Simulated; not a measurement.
Q: Coulomb parameter of the 4d shell of the niobium ion Nb+ in the model configuration [Kr] 4d3 5s1, as a second difference U = [E(n + 0.25) + E(n - 0.25) - 2 E(n)] / (0.25)^2 with all orbitals relaxed. "Bare": the charge of the atom changes with n. "Screened": the 5s shell takes up the change at fixed total charge, which measures U(4d,4d) + U(5s,5s) - 2 U(4d,5s). All-electron calculation, scalar-relativistic Kohn-Sham, PBE, spin-unpolarised, spherical densities, point nucleus. Program: a radial shooting solver on a logarithmic mesh with Libxc functionals. Estimate both.

A: U(bare) = 9.501 eV, U(screened by 5s) = 1.113 eV, against the Slater integral F0(4d,4d) = 12.766 eV with frozen orbitals.

Run times: 5 timed runs behind this took 0.12 to 0.13 s of wall time each (median 0.13 s), on one thread (processor not recorded).
